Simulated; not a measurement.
Method: the program with PBE0-D3(BJ)/def2-TZVP. In this run the bonds changed from the drawn structure [CH][SiH3]. No frequencies were computed at this level; a stability line speaks of the orbitals, not of the geometry.

Input:
```yaml
crystal:
  periodic: [false, false, false]
  atoms:
    - { symbol: C, position_ang: [1.290416, -0.192483, -0.569755] }
    - { symbol: Si, position_ang: [-0.482403, -0.004666, -0.006552] }
    - { symbol: H, position_ang: [1.977703, 0.06043, 0.268968] }
    - { symbol: H, position_ang: [-0.697912, -0.552108, 1.32701] }
    - { symbol: H, position_ang: [-1.287107, -0.734355, -1.011845] }
    - { symbol: H, position_ang: [-0.800698, 1.423181, -0.007826] }
basis:
  gaussian: { orbitals: def2-tzvp }
hamiltonian:
  xc: pbe0
  dispersion: d3bj
relax:
  max_steps: 150
```

Output:

```
Functional definition: PBE0
624 factors; their error is unknown
mean field evaluation 1: about -8969.2832 eV, gradient 2.2e1 eV
mean field evaluation 2: about -8969.0599 eV, gradient 2.3e1 eV
mean field evaluation 4: about -8970.6510 eV, gradient 6.9e-1 eV
mean field evaluation 8: about -8970.6797 eV, gradient 2.1e-1 eV
mean field evaluation 16: about -8970.6798 eV, gradient 1.2e-5 eV
mean field -8970.67975563 eV, -329.6664004742 hartree, gradient 1.2e-5 eV, S^2 0.000000; 0 other end points of the search recorded, 0 dependent functions left out
reference -8970.67978369 eV, -329.6664015054 hartree; 12, 12 occupied and 80, 80 virtual orbitals, 624 factors
relax step   1: F+E_penalty+E_count = -8970.75147400 eV  Δ(F+E_penalty+E_count) = +0.000e0 eV  max|allowed force component| = 6.332e-1 eV/Å  Δτ_max = 0.0000 Å  (27 SCF iters, accepted)
these checks for a lower state are left out or cut short: starts, cluster_reference, orbital_swaps, neighbouring_geometries, increment
624 factors; their error is unknown
mean field -8970.74782486 eV, -329.6689019724 hartree, gradient 4.0e-5 eV, S^2 0.000000; 0 other end points of the search recorded, 0 dependent functions left out
reference -8970.74785292 eV, -329.6689030035 hartree; 12, 12 occupied and 80, 80 virtual orbitals, 624 factors
relax step   2: F+E_penalty+E_count = -8970.81925872 eV  Δ(F+E_penalty+E_count) = -6.778e-2 eV  max|allowed force component| = 3.857e-1 eV/Å  Δτ_max = 0.0972 Å  (31 SCF iters, accepted)
these checks for a lower state are left out or cut short: starts, cluster_reference, orbital_swaps, neighbouring_geometries, increment
624 factors; their error is unknown
mean field -8970.77704776 eV, -329.6699758942 hartree, gradient 3.3e-5 eV, S^2 0.000000; 0 other end points of the search recorded, 0 dependent functions left out
reference -8970.77707582 eV, -329.6699769251 hartree; 12, 12 occupied and 80, 80 virtual orbitals, 624 factors
relax step   3: F+E_penalty+E_count = -8970.84850126 eV  Δ(F+E_penalty+E_count) = -2.924e-2 eV  max|allowed force component| = 3.636e-1 eV/Å  Δτ_max = 0.0746 Å  (30 SCF iters, accepted)
these checks for a lower state are left out or cut short: starts, cluster_reference, orbital_swaps, neighbouring_geometries, increment
624 factors; their error is unknown
mean field evaluation 32: about -8970.6691 eV, gradient 4.8e0 eV
mean field -8970.79067686 eV, -329.6704767543 hartree, gradient 1.3e-5 eV, S^2 0.000000; 0 other end points of the search recorded, 0 dependent functions left out
reference -8970.79070498 eV, -329.6704777878 hartree; 12, 12 occupied and 80, 80 virtual orbitals, 624 factors
relax step   4: F+E_penalty+E_count = -8970.86221642 eV  Δ(F+E_penalty+E_count) = -1.372e-2 eV  max|allowed force component| = 5.472e-1 eV/Å  Δτ_max = 0.0973 Å  (34 SCF iters, accepted)
these checks for a lower state are left out or cut short: starts, cluster_reference, orbital_swaps, neighbouring_geometries, increment
624 factors; their error is unknown
mean field -8970.80469909 eV, -329.6709920618 hartree, gradient 2.3e-5 eV, S^2 0.000000; 0 other end points of the search recorded, 0 dependent functions left out
reference -8970.80472726 eV, -329.6709930969 hartree; 12, 12 occupied and 80, 80 virtual orbitals, 624 factors
relax step   5: F+E_penalty+E_count = -8970.87634305 eV  Δ(F+E_penalty+E_count) = -1.413e-2 eV  max|allowed force component| = 6.240e-1 eV/Å  Δτ_max = 0.1113 Å  (31 SCF iters, accepted)
these checks for a lower state are left out or cut short: starts, cluster_reference, orbital_swaps, neighbouring_geometries, increment
624 factors; their error is unknown
mean field -8970.83612706 eV, -329.6721470182 hartree, gradient 6.7e-6 eV, S^2 0.000000; 0 other end points of the search recorded, 0 dependent functions left out
reference -8970.83615506 eV, -329.6721480475 hartree; 12, 12 occupied and 80, 80 virtual orbitals, 624 factors
relax step   6: F+E_penalty+E_count = -8970.90794366 eV  Δ(F+E_penalty+E_count) = -3.160e-2 eV  max|allowed force component| = 6.760e-1 eV/Å  Δτ_max = 0.1139 Å  (31 SCF iters, accepted)
these checks for a lower state are left out or cut short: starts, cluster_reference, orbital_swaps, neighbouring_geometries, increment
624 factors; their error is unknown
mean field -8970.92987675 eV, -329.6755922557 hartree, gradient 1.5e-5 eV, S^2 0.000000; 0 other end points of the search recorded, 0 dependent functions left out
reference -8970.92990453 eV, -329.6755932770 hartree; 12, 12 occupied and 80, 80 virtual orbitals, 624 factors
relax step   7: F+E_penalty+E_count = -8971.00183541 eV  Δ(F+E_penalty+E_count) = -9.389e-2 eV  max|allowed force component| = 9.088e-1 eV/Å  Δτ_max = 0.1917 Å  (36 SCF iters, accepted)
these checks for a lower state are left out or cut short: starts, cluster_reference, orbital_swaps, neighbouring_geometries, increment
624 factors; their error is unknown
mean field evaluation 64: about -8971.1712 eV, gradient 4.0e-3 eV
mean field -8971.19948079 eV, -329.6855000217 hartree, gradient 1.4e-5 eV, S^2 0.000000; 0 other end points of the search recorded, 0 dependent functions left out
reference -8971.19950844 eV, -329.6855010376 hartree; 12, 12 occupied and 80, 80 virtual orbitals, 624 factors
relax step   8: F+E_penalty+E_count = -8971.27140526 eV  Δ(F+E_penalty+E_count) = -2.696e-1 eV  max|allowed force component| = 1.534e0 eV/Å  Δτ_max = 0.1951 Å  (35 SCF iters, accepted)
these checks for a lower state are left out or cut short: starts, cluster_reference, orbital_swaps, neighbouring_geometries, increment
624 factors; their error is unknown
mean field -8971.67031489 eV, -329.7028028555 hartree, gradient 1.2e-5 eV, S^2 0.000000; 0 other end points of the search recorded, 0 dependent functions left out
reference -8971.67034205 eV, -329.7028038537 hartree; 12, 12 occupied and 80, 80 virtual orbitals, 624 factors
relax step   9: F+E_penalty+E_count = -8971.74047789 eV  Δ(F+E_penalty+E_count) = -4.691e-1 eV  max|allowed force component| = 1.072e0 eV/Å  Δτ_max = 0.1940 Å  (34 SCF iters, accepted)
these checks for a lower state are left out or cut short: starts, cluster_reference, orbital_swaps, neighbouring_geometries, increment
624 factors; their error is unknown
mean field -8971.77992392 eV, -329.7068309131 hartree, gradient 1.1e-5 eV, S^2 0.000000; 0 other end points of the search recorded, 0 dependent functions left out
reference -8971.77995082 eV, -329.7068319016 hartree; 12, 12 occupied and 80, 80 virtual orbitals, 624 factors
relax step  10: F+E_penalty+E_count = -8971.85307799 eV  Δ(F+E_penalty+E_count) = -1.126e-1 eV  max|allowed force component| = 2.679e0 eV/Å  Δτ_max = 0.1950 Å  (35 SCF iters, accepted)
these checks for a lower state are left out or cut short: starts, cluster_reference, orbital_swaps, neighbouring_geometries, increment
624 factors; their error is unknown
mean field -8972.25975549 eV, -329.7244643981 hartree, gradient 1.4e-5 eV, S^2 0.000000; 0 other end points of the search recorded, 0 dependent functions left out
reference -8972.25978292 eV, -329.7244654060 hartree; 12, 12 occupied and 80, 80 virtual orbitals, 624 factors
relax step  11: F+E_penalty+E_count = -8972.33613112 eV  Δ(F+E_penalty+E_count) = -4.831e-1 eV  max|allowed force component| = 1.221e0 eV/Å  Δτ_max = 0.1945 Å  (34 SCF iters, accepted)
these checks for a lower state are left out or cut short: starts, cluster_reference, orbital_swaps, neighbouring_geometries, increment
624 factors; their error is unknown
mean field evaluation 96: about -8972.7058 eV, gradient 1.9e-3 eV
mean field -8972.73850441 eV, -329.7420580964 hartree, gradient 1.6e-5 eV, S^2 0.000000; 0 other end points of the search recorded, 0 dependent functions left out
reference -8972.73853159 eV, -329.7420590951 hartree; 12, 12 occupied and 80, 80 virtual orbitals, 624 factors
relax step  12: F+E_penalty+E_count = -8972.81552011 eV  Δ(F+E_penalty+E_count) = -4.794e-1 eV  max|allowed force component| = 1.441e0 eV/Å  Δτ_max = 0.1953 Å  (34 SCF iters, accepted)
these checks for a lower state are left out or cut short: starts, cluster_reference, orbital_swaps, neighbouring_geometries, increment
624 factors; their error is unknown
mean field -8973.21629163 eV, -329.7596164529 hartree, gradient 1.6e-5 eV, S^2 0.000000; 0 other end points of the search recorded, 0 dependent functions left out
reference -8973.21631857 eV, -329.7596174431 hartree; 12, 12 occupied and 80, 80 virtual orbitals, 624 factors
relax step  13: F+E_penalty+E_count = -8973.29319424 eV  Δ(F+E_penalty+E_count) = -4.777e-1 eV  max|allowed force component| = 1.693e0 eV/Å  Δτ_max = 0.1910 Å  (28 SCF iters, accepted)
these checks for a lower state are left out or cut short: starts, cluster_reference, orbital_swaps, neighbouring_geometries, increment
624 factors; their error is unknown
mean field -8973.62316284 eV, -329.7745686943 hartree, gradient 1.3e-5 eV, S^2 0.000000; 0 other end points of the search recorded, 0 dependent functions left out
reference -8973.62318971 eV, -329.7745696816 hartree; 12, 12 occupied and 80, 80 virtual orbitals, 624 factors
relax step  14: F+E_penalty+E_count = -8973.69988409 eV  Δ(F+E_penalty+E_count) = -4.067e-1 eV  max|allowed force component| = 1.300e0 eV/Å  Δτ_max = 0.2000 Å  (27 SCF iters, accepted)
these checks for a lower state are left out or cut short: starts, cluster_reference, orbital_swaps, neighbouring_geometries, increment
624 factors; their error is unknown
mean field -8973.80614830 eV, -329.7812932859 hartree, gradient 8.1e-6 eV, S^2 0.000000; 0 other end points of the search recorded, 0 dependent functions left out
reference -8973.80617522 eV, -329.7812942752 hartree; 12, 12 occupied and 80, 80 virtual orbitals, 624 factors
relax step  15: F+E_penalty+E_count = -8973.88311945 eV  Δ(F+E_penalty+E_count) = -1.832e-1 eV  max|allowed force component| = 8.297e-1 eV/Å  Δτ_max = 0.2000 Å  (26 SCF iters, accepted)
these checks for a lower state are left out or cut short: starts, cluster_reference, orbital_swaps, neighbouring_geometries, increment
624 factors; their error is unknown
mean field evaluation 128: about -8973.8729 eV, gradient 1.9e-5 eV
mean field -8973.87288036 eV, -329.7837456436 hartree, gradient 1.9e-5 eV, S^2 0.000000; 0 other end points of the search recorded, 0 dependent functions left out
reference -8973.87290715 eV, -329.7837466283 hartree; 12, 12 occupied and 80, 80 virtual orbitals, 624 factors
relax step  16: F+E_penalty+E_count = -8973.94933305 eV  Δ(F+E_penalty+E_count) = -6.621e-2 eV  max|allowed force component| = 3.514e-1 eV/Å  Δτ_max = 0.2000 Å  (27 SCF iters, accepted)
these checks for a lower state are left out or cut short: starts, cluster_reference, orbital_swaps, neighbouring_geometries, increment
624 factors; their error is unknown
mean field -8973.90056656 eV, -329.7847630930 hartree, gradient 1.5e-5 eV, S^2 0.000000; 0 other end points of the search recorded, 0 dependent functions left out
reference -8973.90059352 eV, -329.7847640835 hartree; 12, 12 occupied and 80, 80 virtual orbitals, 624 factors
relax step  17: F+E_penalty+E_count = -8973.97713055 eV  Δ(F+E_penalty+E_count) = -2.780e-2 eV  max|allowed force component| = 8.298e-2 eV/Å  Δτ_max = 0.0953 Å  (26 SCF iters, accepted)
these checks for a lower state are left out or cut short: starts, cluster_reference, orbital_swaps, neighbouring_geometries, increment
624 factors; their error is unknown
mean field -8973.90129513 eV, -329.7847898673 hartree, gradient 1.5e-5 eV, S^2 0.000000; 0 other end points of the search recorded, 0 dependent functions left out
reference -8973.90132206 eV, -329.7847908568 hartree; 12, 12 occupied and 80, 80 virtual orbitals, 624 factors
relax step  18: F+E_penalty+E_count = -8973.97783717 eV  Δ(F+E_penalty+E_count) = -7.066e-4 eV  max|allowed force component| = 7.951e-3 eV/Å  Δτ_max = 0.0120 Å  (28 SCF iters, accepted)
624 factors; their error is unknown
mean field evaluation 160: about -8973.9013 eV, gradient 5.2e-5 eV
mean field -8973.90129513 eV, -329.7847898673 hartree, gradient 2.3e-5 eV, S^2 0.000000; 1 other end points of the search recorded, 0 dependent functions left out
reference -8973.90132206 eV, -329.7847908568 hartree; 12, 12 occupied and 80, 80 virtual orbitals, 624 factors
Total energy: -8973.97786409 eV, -329.7876037248 hartree
Atom 0 at     0.758659     0.493373    -0.182254 Å, force    -0.005990    -0.003610     0.002272 eV/Å
Atom 1 at    -0.637351    -0.414320     0.153804 Å, force     0.007522     0.003850    -0.004763 eV/Å
Atom 2 at     1.599983     0.531147     0.499884 Å, force     0.001091     0.000302    -0.004705 eV/Å
Atom 3 at    -0.793853    -1.210288     1.388980 Å, force    -0.000213    -0.001540     0.007951 eV/Å
Atom 4 at    -1.791165    -0.471789    -0.767715 Å, force    -0.005257    -0.001101    -0.004955 eV/Å
Atom 5 at     0.863726     1.071877    -1.092699 Å, force     0.002847     0.002099     0.004201 eV/Å
Dipole moment:    -0.128804    -0.083691     0.031234 e Å
```

Cost: about 20 core-seconds (a rough figure).
